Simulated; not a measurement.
Species: Cm+. Configuration: [Rn] 5f7 7s2. All-electron calculation, scalar-relativistic Kohn-Sham, PBE, spin-polarised, spherical densities, point nucleus; open shells are filled with parallel spins first (spin-orbit coupling, left out, can overturn this in heavy ions). Program: a radial shooting solver on a logarithmic mesh with Libxc functionals.

Radial electron density D(r) = 4 pi r^2 rho(r):

```
   r/bohr * D(r) (the largest magnitude, 188, reaches the edge; | marks zero)
0.0009876 |       *
  0.00136 |           *
 0.001858 |                *
 0.002559 |                      *
 0.003524 |                             *
 0.004814 |                                   *
 0.006629 |                                        *
 0.009056 |                                        *
  0.01247 |                                     *
  0.01704 |                                   *
  0.02346 |                                         *
  0.03231 |                                                    *
  0.04415 |                                                      *
  0.06079 |                                             *
  0.08305 |                                              *
   0.1144 |                                                     *
   0.1575 |                                        *
   0.2152 |                                  *
   0.2963 |                                      *
   0.4048 |                     *
   0.5575 |            *
   0.7678 |          *
    1.049 |     *
    1.444 |   *
    1.973 | *
    2.718 |*
    3.713 *
    5.113 *
    7.041 *
    9.619 *
```

D(r) has 4 maxima, at r = 0.00784, 0.0398, 0.112, 0.274 bohr, and minima at 0.0161, 0.0702, 0.195 bohr, inside which lie 1.83, 10.78, 30.15 electrons.

Timing: the calculation behind this took 0.5 s (wall time) on one thread (processor not recorded).
